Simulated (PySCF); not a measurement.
Isomers of C9H8F2O, mass 170.054 u with the commonest isotopes. Method used: PBE0/pcSseg-1 in PySCF (dipole) on a GFN2-xTB geometry, gas phase. One conformer each, none proved a minimum here; rigid rotors.

**Question.** Order these by rotational constant C, smallest first.
A. `[F:1][CH:2]([F:3])[C@H:4]1[O:5][CH2:6][c:7]2[cH:8][cH:9][cH:10][cH:11][c:12]21` with F1–C2–C4–O5 -76°, C2–C4–O5–C6 106°, C4–O5–C6–C7 14°, O5–C6–C7–C8 173°, C2–C4–C12–C11 68°
B. `[CH2:1]=[CH:2][c:3]1[cH:4][cH:5][cH:6][cH:7][c:8]1[O:9][CH:10]([F:11])[F:12]` with C1–C2–C3–C4 -23°, C7–C8–O9–C10 101°, C8–O9–C10–F11 -88°
C. `[F:1][CH:2]([F:3])[c:4]1[cH:5][cH:6][cH:7][c:8]2[c:9]1[CH2:10][O:11][CH2:12]2` with F1–C2–C4–C5 123°

**Answer.** B (511.1 MHz), C (585.6 MHz), A (639.5 MHz).

**Question.** Order these by radius of gyration √(Σ m r²/M), smallest first.
A. `[F:1][CH:2]([F:3])[C@H:4]1[O:5][CH2:6][c:7]2[cH:8][cH:9][cH:10][cH:11][c:12]21` with F1–C2–C4–O5 -76°, C2–C4–O5–C6 106°, C4–O5–C6–C7 14°, O5–C6–C7–C8 173°, C2–C4–C12–C11 68°
B. `[F:1][CH:2]([F:3])[c:4]1[cH:5][cH:6][cH:7][c:8]2[c:9]1[CH2:10][O:11][CH2:12]2` with F1–C2–C4–C5 123°
C. `[CH2:1]=[CH:2][c:3]1[cH:4][cH:5][cH:6][cH:7][c:8]1[O:9][CH:10]([F:11])[F:12]` with C1–C2–C3–C4 -23°, C7–C8–O9–C10 101°, C8–O9–C10–F11 -88°

**Answer.** A (2.253 Å), B (2.314 Å), C (2.452 Å).

**Question.** Order these by rotational constant B, smallest first.
A. `[F:1][CH:2]([F:3])[c:4]1[cH:5][cH:6][cH:7][c:8]2[c:9]1[CH2:10][O:11][CH2:12]2` with F1–C2–C4–C5 123°
B. `[F:1][CH:2]([F:3])[C@H:4]1[O:5][CH2:6][c:7]2[cH:8][cH:9][cH:10][cH:11][c:12]21` with F1–C2–C4–O5 -76°, C2–C4–O5–C6 106°, C4–O5–C6–C7 14°, O5–C6–C7–C8 173°, C2–C4–C12–C11 68°
C. `[CH2:1]=[CH:2][c:3]1[cH:4][cH:5][cH:6][cH:7][c:8]1[O:9][CH:10]([F:11])[F:12]` with C1–C2–C3–C4 -23°, C7–C8–O9–C10 101°, C8–O9–C10–F11 -88°

**Answer.** C (749.6 MHz), B (831.3 MHz), A (865.6 MHz).

```json
{"SMILES": "FC(F)[C@H]1OCc2ccccc21", "point group": "C1", "Ia (u·Å²)": "328.31", "Ib (u·Å²)": "607.95", "Ic (u·Å²)": "790.22", "κ": "-0.57", "μa (D)": "1.45", "μb (D)": "0.62", "μc (D)": "0.43"}
{"SMILES": "C=Cc1ccccc1OC(F)F", "point group": "C1", "Ia (u·Å²)": "382.32", "Ib (u·Å²)": "674.21", "Ic (u·Å²)": "988.81", "κ": "-0.41", "μa (D)": "3.06", "μb (D)": "0.63", "μc (D)": "1.06"}
{"SMILES": "FC(F)c1cccc2c1COC2", "point group": "near Cs", "Ia (u·Å²)": "374.85", "Ib (u·Å²)": "583.84", "Ic (u·Å²)": "863.06", "κ": "-0.27", "μa (D)": "0.92", "μb (D)": "3.26", "μc (D)": "0.08"}
```

Time and hardware: 3 timed runs behind this (PBE0/pcSseg-1 NMR shielding; inputs of 20 atoms) took 47 to 52 s of wall time each, on one thread of Arm Neoverse V1 or Intel Xeon 6975P-C (where recorded). Some hosts were shared with other jobs, which can slow a run.
